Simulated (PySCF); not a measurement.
# CH3N2Si, SMILES `N#C[N+][SiH3]` (charge 1, multiplicity 3)

These are B3LYP-D3(BJ)/def2-TZVP (PySCF) values and carry that method's errors.

```yaml
highest_occupied_spin_orbital: -15.35 eV
total_energy: -438.5952 Ha
cost: roughly 100 core-seconds
```

Bond lengths (Å): N1–C2 1.253, C2–N3 1.190, N3–Si4 1.838, Si4–H5 1.470, Si4–H6 1.470, Si4–H7 1.470. Bond angles (°): N1–C2–N3 180.0, C2–N3–Si4 180.0, N3–Si4–H5 101.0, N3–Si4–H6 101.0, N3–Si4–H7 101.0, H5–Si4–H6 116.5, H5–Si4–H7 116.5, H6–Si4–H7 116.5.
Charge +1, spin multiplicity 3.
